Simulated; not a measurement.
Steps of a relaxation of CHCl2NSn (`N#[C][SnH]([Cl])[Cl]`) with RKS PBE-D4/def2-SVP.

```sh
$ dft run in.yaml --threads 4 --pin off --events-out ev --progress --plain --max-ram 10444MiB
```

```yaml
crystal:
  periodic: [false, false, false]
  atoms:
    - {symbol: N, position_ang: [1.945800, -1.809000, 0.830900]}
    - {symbol: C, position_ang: [1.079300, -1.006300, 0.506700]}
    - {symbol: Sn, position_ang: [-0.422800, 0.374200, -0.070200]}
    - {symbol: Cl, position_ang: [-2.134100, -0.765400, -1.019400]}
    - {symbol: Cl, position_ang: [0.508500, 1.871300, -1.647000]}
    - {symbol: H, position_ang: [-0.934600, 1.271200, 1.352800]}
basis:
  gaussian: {orbitals: def2-SVP}
hamiltonian: {xc: pbe, dispersion: d4}
relax: {f_tol: 0.03, max_steps: 200}
```

Positions (Å) and forces (eV/Å) along the path, 3 of 3 steps:

```xyz
6
step=1 energy=-33398.0596 eV
N     1.946   -1.809    0.831   -3.463    3.217   -1.259
C     1.079   -1.006    0.507    3.568   -3.343    1.165
Sn   -0.423    0.374   -0.070    0.847    1.294    1.031
Cl   -2.134   -0.765   -1.019   -0.991   -0.711   -0.604
Cl    0.508    1.871   -1.647   -0.067   -0.201    0.113
H    -0.935    1.271    1.353    0.106   -0.256   -0.446
6
step=2 energy=-33398.2627 eV
N     1.931   -1.790    0.787   -0.086    0.089   -0.033
C     1.103   -1.009    0.494   -0.013   -0.017    0.012
Sn   -0.408    0.410   -0.007    0.093   -0.322   -0.356
Cl   -2.159   -0.795   -1.024    0.114    0.058    0.068
Cl    0.539    1.830   -1.615    0.014    0.007   -0.016
H    -0.965    1.289    1.319   -0.121    0.185    0.325
6
step=3 energy=-33398.2698 eV
N     1.919   -1.785    0.785    0.027   -0.024    0.011
C     1.093   -1.005    0.489   -0.018    0.017   -0.009
Sn   -0.406    0.412   -0.016   -0.014   -0.010   -0.008
Cl   -2.143   -0.803   -1.023    0.006    0.007    0.003
Cl    0.545    1.828   -1.628   -0.003    0.002    0.006
H    -0.966    1.288    1.346    0.003    0.008   -0.003
```

Run time 4.2 s (4 threads of an Arm Neoverse V1 on a shared host); peak host memory 0.15 GiB.
